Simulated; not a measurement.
Results of a calculation; reference values are marked as such.
The manganese ion Mn4+, 21 electrons, occupied as [Ar] 3d3 (the NIST ground configuration).

Level of theory: scalar-relativistic Kohn-Sham, B86b exchange with PBE correlation, spin-unpolarised, spherical densities, finite nucleus; Fermi nuclear charge, rms radius 3.7057 fm (a radial shooting solver on a logarithmic mesh with Libxc functionals).

Energy parts (Ry):
part                       energy
total                 -2309.25767
kinetic                2335.04298
electron-nucleus      -5422.25213
Hartree                 879.09397
exchange-correlation   -101.14248

Orbitals (lengths in bohr, moments of r in powers of bohr; r(max) is where P^2 peaks):
orbital  occ.  eigenvalue (Ry)      <r>   r(max)
1s          2        -477.0200  0.06090  0.03986
2s          2        -59.11651   0.2793   0.2324
2p          6        -50.74687   0.2471   0.1884
3s          2        -10.47820   0.8331   0.7299
3p          6         -8.13592   0.8707   0.7418
3d          3         -4.46580   0.9678   0.7183

The highest occupied level is 3d at -60.760 eV. The electron density at the nucleus is 1.327e+04 e/bohr^3 (large components only).

Timing: the run behind this took 0.08 s (wall time) on one thread (processor not recorded).
